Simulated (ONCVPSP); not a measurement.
## Cutoff test, copper, ONCV

copper, optimised norm-conserving Vanderbilt (ONCV), made with ONCVPSP 4.0.1 (PBEsol, scalar-relativistic). Core [Ne], reference 3s2 3p6 3d10 4s0.5 4p0.5. Waves: 3s+4s: rc 1.15 bohr, ncon 4, nbas 8, qcut 9.8 1/bohr, 2 projectors; 3p+4p: rc 1.20 bohr, ncon 5, nbas 9, qcut 11.6 1/bohr, 2 projectors; 3d: rc 0.95 bohr, ncon 4, nbas 9, qcut 17.3 1/bohr, 2 projectors, debl 0.8 Ha. Local part: polynomial inside 0.65 bohr (lpopt 5, dvloc0 1 Ha). Core correction: none.

Question: For each optimised wave give the share of its norm inside rc, the residual kinetic energy above qcut (Ha) and the cutoffs (Ha) for errors of 10, 1, 0.1 and 0.01 mHa per electron.

Answer:

```
         wave  norm inside rc  residual KE  10 mHa  1 mHa  0.1 mHa  0.01 mHa
           3s           0.932      2.2e-05    25.4   36.0     43.1      81.2
           4s           0.030      9.9e-06     9.2   29.5     39.9      48.4
           3p           0.914      5.1e-07    36.1   45.6     53.7      60.1
           4p           0.009      1.8e-08    17.7   29.5     40.1      49.1
           3d           0.565      1.1e-05    92.3  110.8    126.1     205.5
d projector 2           0.066      1.2e-07    74.5   97.4    115.8     129.7
```

The occupied waves need 111 Ha and 126 Ha for 1 and 0.1 mHa. Rows with under 1 % of the norm inside rc give no meaningful cutoff. 2 of 4 tests not solved or not reliable.

Cost: the ONCVPSP run behind this took 4.6 s on one thread (processor not recorded).
